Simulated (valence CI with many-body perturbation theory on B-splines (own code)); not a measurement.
The 15-electron sequence from Ac74+ to Og103+

Computed by valence CI with perturbative core correlation (CI+MBPT): five valence electrons over a frozen Dirac-Fock core [Ne], a basis of 9 s, 9 p, 8 d, 6 f, 3 g, 1 h functions for each j, with the one-electron correlation potential Σ1, the two-electron term Σ2, the three-electron term Σ3, Breit, model QED; selected CI, second order for the rest (own B-spline code, finite nucleus). Basis and details of the method differ along the sequence, and some ions are missing.

Excitation energies in eV above the lowest level of each ion. Labels name the leading LS component, so a column can jump where levels mix; a blank means that no level of the computed list carries the label, and where several do, the lowest of them is shown. The ionisation energies from NIST are mostly theoretical or semi-empirical. By estimate, excited configurations hold to about 0.1 % in light ions and 0.5 % in heavy ones, terms of the ground configuration to 0.5 to 2 %, and small fine-structure intervals to 10 cm⁻¹ or more; near the neutral end and where shells cross, configurations can be misplaced by 0.1 to 0.6 eV.

```csv
Ion,Lowest level,IE (eV),"IE, NIST (eV)",3s2 3p2 3d 2D_3/2,3s2 3p3 2P°_1/2,3s 3p4 4P_5/2,3s2 3p2 3d 4F_3/2,3s 3p4 2S_1/2,3s2 3p2 3d 4D_3/2,3s2 3p2 3d 2P_1/2
Ac74+,3s2 3p3 2P°_3/2,9445.1,9440 ± 90,291.7,892.7,1096,1153,1135,,1217
Cm81+,3s2 3p3 2P°_3/2,11272,11270 ± 160,322.3,1307,1541,,1582,1595,1667
Es84+,3s2 3p3 2P°_3/2,12109,12110 ± 200,335.7,1532,1780,,1821,1833,1909
No87+,3s2 3p3 2P°_3/2,12979,12980 ± 250,349.3,1793,2054,2084,2096,2107,2186
Db90+,3s2 3p3 2P°_3/2,13882,13900 ± 300,363.1,2095,2368,2398,,2421,2505
Hs93+,3s2 3p3 2P°_3/2,14819,14800 ± 400,377.1,2446,2731,2761,,,2872
Rg96+,3s2 3p3 2P°_3/2,15790,,391.3,2853,3147,3179,,3204,3295
Mc100+,3s2 3p3 2P°_3/2,17139,,410.5,3504,3802,,3854,3869,3966
Og103+,3s2 3p3 2P°_3/2,18191,,425.0,4091,4383,4466,4439,,4567
```

Q: Does the computed ground configuration or its J change in this range?

A: No, it stays 3s2 3p3 with J = 3/2; its leading component is 49 % 2P° at the start and 50 % 2P° at the end, where the leading jj configuration holds 100 %.

Shares of the ionisation energy in eV, for some of the ions:

```json
{"Ion": "Ac74+", "Σ1": "0.984", "Σ2": "0.262", "Σ3": "-0.572", "Breit": "-9.48", "QED": "-1.64"}
{"Ion": "Es84+", "Σ1": "0.992", "Σ2": "0.342", "Σ3": "-0.652", "Breit": "-13.1", "QED": "-2.95"}
{"Ion": "Db90+", "Σ1": "0.996", "Σ2": "0.404", "Σ3": "-0.713", "Breit": "-15.6", "QED": "-4.09"}
{"Ion": "Rg96+", "Σ1": "0.999", "Σ2": "0.479", "Σ3": "-0.790", "Breit": "-18.3", "QED": "-5.58"}
{"Ion": "Og103+", "Σ1": "1.00", "Σ2": "0.583", "Σ3": "-0.906", "Breit": "-21.7", "QED": "-7.90"}
```

Run times: 9 timed runs behind this took 2.6 to 5 min of wall time each (median 2.7 min), on one thread of various Arm Neoverse and Intel Xeon processors. The hosts were shared with other jobs, which can slow a run.
